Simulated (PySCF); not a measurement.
Excitation energy of Po by level of theory

Po [Xe] 4f14 5d10 6s2 6p4 (3P) → Po [Xe] 4f14 5d10 6s1 6p5 (3P), as a difference of total energies. All numbers are calculated (PySCF 2.14, a scalar-relativistic core potential, in aug-cc-pVTZ-PP with ECP60MDF). Correlated levels: valence: 5s2 5p6 5d10 frozen. The calculations carry no spin-orbit coupling.

| method | excitation energy (eV) |
| --- | --- |
| UHF | 11.923 |
| LDA | 11.434 |
| PBE | 11.305 |
| PBE0 | 11.510 |
| r2SCAN | 11.438 |
| PW91 | 11.324 |
| BP86 | 11.310 |
| PBEsol | 11.368 |
| BHandHLYP | 11.670 |
| MP2 (valence) | 11.149 |
| SCS-MP2 (valence) | 11.030 |

How much does correlation contribute at MP2 (valence)?

11.149 − (11.923) = -0.774 eV, measured against UHF.

Spin-orbit coupling is strong in these open shells (close to jj coupling). The scalar numbers leave it out and a first-order estimate fails, so it can dominate the gap to the real levels.

The upper state lies above the first ionisation limit, where it may autoionise and the basis confines it.
